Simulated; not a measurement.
Species: C$_{4}$H$_{8}$O, net charge 0, singlet state. SMILES: CC(C)C=O
Geometry: optimised at B3LYP-D3(BJ)/def2-TZVP.

Property: atomisation energy, in kcal/mol. Terms: LANL2DZ all-electron up to Ne; frozen cores in correlated levels; non-relativistic; atomisation electronic, to ground-state atoms; six Cartesian d functions in 6-31G* and its kin unless marked 5d; spin-orbit terms left out; 6-311+G** with 5d; UHF or UKS for open shells. CBS(X,Y): correlation extrapolated as X^-3; Hartree-Fock from the larger set. [CCSD(T)-MP2]/basis is that difference in the basis named. Ab initio and DFT rows: single points at B3LYP-D3(BJ) geometries.

Coupled cluster is a level with limits of its own, used here on species with T1 under 0.025 (0.045 for open shells) and stable references: RI-MP2/CBS(cc-pVTZ,cc-pVQZ)+[CCSD(T)-MP2]/cc-pVTZ.

Value to compare with, RI-MP2/CBS(cc-pVTZ,cc-pVQZ)+[CCSD(T)-MP2]/cc-pVTZ: 1266.8 kcal/mol.

```tsv
level	program	atomisation energy (kcal/mol)	difference
MP2/STO-3G	unnamed code	1256.4	-10.4
MP2/3-21G	unnamed code	1100.4	-166.4
MP2/LANL2DZ	unnamed code	1075.9	-190.9
MP2/6-31G*	unnamed code	1181.6	-85.2
MP2/6-311+G**	unnamed code	1216.9	-49.9
```

Among the 5 habitual levels, MP2/LANL2DZ lies farthest from RI-MP2/CBS(cc-pVTZ,cc-pVQZ)+[CCSD(T)-MP2]/cc-pVTZ (-190.9 kcal/mol) and MP2/STO-3G nearest (-10.4); 0 of 5 lie above it, and their mean absolute difference is 100.6 kcal/mol, the median 85.2. One case shows no general order.

The sets are all those run for this method; left out are runs that failed, that the program found above a lower state of the same kind, or whose <S^2> lies over 0.5 above the pure value.
